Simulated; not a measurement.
Reactions of CH4F2Ge (`F[CH](F)[GeH3]`).

Calculated with an electronic-structure code (gas phase, PBE0-D4/def2-TZVP geometries, no zero-point term in ΔE). CCSD(T)/CBS is the MP2 limit (def2-TZVPP, def2-QZVPP) plus CCSD(T) − MP2 in def2-TZVPP, frozen cores. This one scheme is used for every species. DFT in def2-TZVPP. For Br, Ge, Se outer-core shells are correlated without core-valence functions, which leaves a few kJ/mol of doubt a bond. Scalar relativity is left out up to krypton. Each species was taken in one conformer, which may not be the lowest. Close contacts that the SMILES don't draw, and that count in the energies: Cl···B 2.15 Å in `BC(F)Cl`; Cl···B 2.11 Å in `B[C](F)(Cl)[GeH3]`.

```
                                                                  reaction  HF/CBS(def2) (kcal/mol)  r2SCAN-D4 (kcal/mol)  B2PLYP (kcal/mol)  CCSD(T)/CBS(def2) (kcal/mol)
      `F[CH](F)[GeH3]` + `[Cl][GeH2][Br]` → `[Cl][GeH2][GeH3]` + `FC(F)Br`                     19.3                  14.0               15.5                          15.5
                       `F[CH](F)[GeH3]` + `C=N` → `C=N[CH](F)[GeH3]` + H–F                     -0.5                  -4.8               -4.5                          -7.4
      `F[CH](F)[GeH3]` + `BC(F)Cl` → `B[C](F)(Cl)[GeH3]` + difluoromethane                     -3.1                  -3.6               -3.7                          -4.9
               `F[CH](F)[GeH3]` + `CCN` → `CC[NH][GeH3]` + difluoromethane                    -12.3                  -8.1               -9.5                          -9.8
         `F[CH](F)[GeH3]` + `CC(=O)C=O` → `[CH3][GeH2][CH](F)F` + `O=CC=O`                      1.9                   2.4                0.9                           0.5
`F[CH](F)[GeH3]` + `[SiH3][Se][GeH3]` → `[GeH3][Se][GeH3]` + `FC(F)[SiH3]`                     -2.4                  -0.4               -1.1                          -0.3
```

Largest T1 diagnostic: 0.016, for `O=CC=O`.

Wall times of runs on species here (2 to 13 atoms): PBE0-D4/def2-TZVPP single point (18 runs), 0.15 to 4.8 s each on 2 to 4 threads; MP2/def2-QZVPP single point (14 runs), 6.5 to 29 s each on 2 to 4 threads, plus one NVIDIA H100 GPU for one of the runs; CCSD(T)/def2-QZVPP single point (4 runs), 0.75 s to 2.5 min each on 2 to 4 threads; PBE0-D4/def2-TZVP vibrational analysis (15 runs), 1.2 s to 2.4 min each on 2 to 4 threads, plus one NVIDIA H100 GPU for one of the runs. They ran on various AMD EPYC, Arm Neoverse and Intel Xeon processors (where recorded). Some hosts and some GPUs were shared, and the program was a development build.
